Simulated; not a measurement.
The numbers below are computed, except where a source is named.
Cu III, 27 electrons, occupied as [Ar] 3d9.

Code: a radial shooting solver on a logarithmic mesh with Libxc functionals. Model: non-relativistic Kohn-Sham, PBEsol, spin-polarised, spherical densities, point nucleus; open shells are filled with parallel spins first.

Energy parts (eV):
part                       energy
total                  -44569.356
kinetic                 44534.423
electron-nucleus      -106058.505
Hartree                 18721.211
exchange-correlation    -1766.486

Orbitals (lengths in bohr, moments of r in powers of bohr; r(max) is where P^2 peaks):
orbital,occ.,eigenvalue (eV),r(max),<1/r>
1s up,1,-8764.094,0.03491,28.49
1s down,1,-8764.092,0.03491,28.49
2s up,1,-1064.893,0.1999,6.187
2s down,1,-1064.261,0.1999,6.189
2p up,3,-936.9896,0.1596,6.152
2p down,3,-936.5210,0.1595,6.154
3s up,1,-136.7466,0.6217,1.965
3s down,1,-135.6069,0.6219,1.962
3p up,3,-96.9480,0.6223,1.837
3p down,3,-95.8239,0.6227,1.834
3d up,5,-30.3120,0.5939,1.469
3d down,4,-29.2629,0.5957,1.459
4s up,0,-21.8948,1.970,0.5661
4s down,0,-21.5888,1.984,0.5610
4p up,0,-15.1141,2.353,0.4640
4p down,0,-14.9045,2.375,0.4589

The highest occupied level is 3d down at -29.263 eV. For comparison, the ionisation energy in NIST's Atomic Spectra Database is 36.84 eV (measured). In exact Kohn-Sham theory the highest level is minus the ionisation energy, but local and semilocal functionals leave it too shallow, through self-interaction and a potential that decays too fast; potentials with the right tail come closer. Summed over all electrons, <r^2> = 15.55 bohr^2, which gives a Langevin (diamagnetic) susceptibility term of -12.3 x 10^-6 cm^3/mol. The spin density at the nucleus is -0.2464 e/bohr^3 (1s -0.0155, 2s -0.5435, 3s 0.3126), a Fermi contact field of -12.9 T. The density falls to 0.001 e/bohr^3 at r = 2.91 bohr. Virial ratio -V/T = 2.00078.

Run on one thread of a shared host, so times are rough (Arm Neoverse N1): 0.2 s of CPU time, 0.2 s wall, 16 iterations on 2486 mesh points.
